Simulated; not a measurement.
Correlation energies from several functionals, in hartree. Species: Hs2+ [Rn] 5f14 6d5 7s1; Xe [Xe]; As3+ [Ar] 3d10 4s2; As4+ [Ar] 3d10 4s1; P [Ne] 3s2 3p3. All-electron calculation, non-relativistic Kohn-Sham, exchange-only B88, spin-polarised, spherical densities, point nucleus. Program: a radial shooting solver on a logarithmic mesh with Libxc functionals. Every spin shell is full or empty, so the densities are truly spherical. Functionals are evaluated on that one density, not self-consistently.

functional     Hs2+       Xe     As3+     As4+         P
PW92        -11.557  -5.1764  -2.8160  -2.7561   -1.1118
VWN5        -11.602  -5.1983  -2.8293  -2.7694   -1.1175
PZ          -11.567  -5.1771  -2.8129  -2.7520   -1.1070
Chachiyo    -11.440  -5.1091  -2.7760  -2.7173   -1.0893
PBE         -6.9895  -2.9141  -1.4755  -1.4449  -0.52341
P86         -7.8081  -3.3060  -1.6803  -1.6396  -0.59444
AM05        -10.968  -4.8268  -2.5982  -2.5461   -1.0060
TPSS        -6.9787  -2.9162  -1.4797  -1.4464  -0.52852
r2SCAN      -7.0451  -2.9237  -1.4993  -1.4563  -0.52763
B95         -8.7515  -3.5518  -1.7972  -1.7584  -0.59971
Tao-Mo      -6.8653  -2.8158  -1.4113  -1.3814  -0.47703

Time and hardware: 5 timed runs behind this needed 0.19 to 0.51 s of wall time each (median 0.24 s), on one thread (processor not recorded).
